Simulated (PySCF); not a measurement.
Electron correlation in No⁸⁸⁺ (nobelium, charge +88)

[Ne] 3s2 3p2, high-spin 3P determinant. All numbers are calculated (PySCF 2.14, the spin-free X2C one-electron Hamiltonian (Gaussian nucleus), in an even-tempered Gaussian basis (16 s from 35 bohr⁻², ratio 2.5; 13 p from 45 bohr⁻², ratio 2.5; 4 d from 170 bohr⁻², ratio 2.7; 4 f from 250 bohr⁻², ratio 2.7)). Frozen: 1s2; 12 electrons correlated; the 18 highest virtual orbitals of each spin left out.

| level | correlation energy (mhartree) |
| --- | --- |
| CCSD | -587.77 |
| (T) | -0.16 |
| CCSD(T) | -587.93 |

Diagnostics: T1 = 8.5e-05, D1 = 0.0003, largest double amplitude 0.013.

Spin-orbit coupling is strong in this species (close to jj coupling), so the high-spin LS determinant is a model state, not a physical level.

Cost of the coupled-cluster step: of the order of 40 core-seconds, for 12 correlated electrons.

At this charge the one-electron X2C treatment keeps the bare 1/r₁₂, with no two-electron picture change or Breit term. The effect here is smaller than on the frozen 1s shell; and a scalar Hamiltonian misses the large spin-orbit splitting of the p shells, which matters for ns² → np² pairs.

Spin-orbit coupling is strong in this species, so the high-spin LS determinant is a model state.
